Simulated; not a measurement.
Task: Species: Bk3+. Configuration: [Rn] 5f8 (the NIST ground configuration). Method: scalar-relativistic Kohn-Sham, r2SCAN, spin-unpolarised, spherical densities, finite nucleus; meta-GGA in the generalised Kohn-Sham scheme; Fermi nuclear charge, rms radius 5.82 fm (estimated from 0.836 A^(1/3) + 0.57 fm); computed with a radial shooting solver on a logarithmic mesh with Libxc functionals. Some entries of the table are withheld. Estimate them.

orbital,occ.,eigenvalue (eV),<r^2> (bohr^2),<1/r> (bohr^-1)
1s,2,-132231.2,0.0002247,135.3
2s,2,-25301.13,0.003331,31.95
2p,6,-20617.64,(1),(2)
3s,2,(3),0.02133,11.73
3p,6,-5245.494,0.02339,10.03
3d,10,-4213.397,0.01959,9.234
4s,2,-1745.609,0.09730,(4)
4p,6,-1324.469,0.1151,4.454
4d,10,-929.5350,0.1249,4.018
4f,14,-523.2566,0.1203,3.676
5s,2,-419.3866,0.4062,2.342
5p,6,-286.4147,0.5189,2.008
5d,10,-153.0580,0.7053,(5)
6s,2,-83.4801,1.944,1.004
6p,6,-51.3181,2.936,0.7964
5f,8,-31.6232,(6),1.146

Result: 
(1) 2p <r^2> (bohr^2): 0.003069
(2) 2p <1/r> (bohr^-1): 25.86
(3) 3s eigenvalue (eV): -6533.551
(4) 4s <1/r> (bohr^-1): 5.128
(5) 5d <1/r> (bohr^-1): 1.686
(6) 5f <r^2> (bohr^2): 1.617

Time and hardware: the calculation behind this took 0.18 s (wall time) on one thread (processor not recorded).
